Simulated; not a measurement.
Species: Si29H34O (one Si=O double bond) (charge 0, multiplicity 1).

Predict the vertical electron affinity (Delta-SCF), LUMO and HOMO–LUMO gap from PBE-D3(BJ)/def2-SVP run with an electronic-structure code.


```yaml
vertical electron affinity (Delta-SCF): 1.50 eV
LUMO: -2.96 eV
HOMO–LUMO gap: 2.50 eV
```
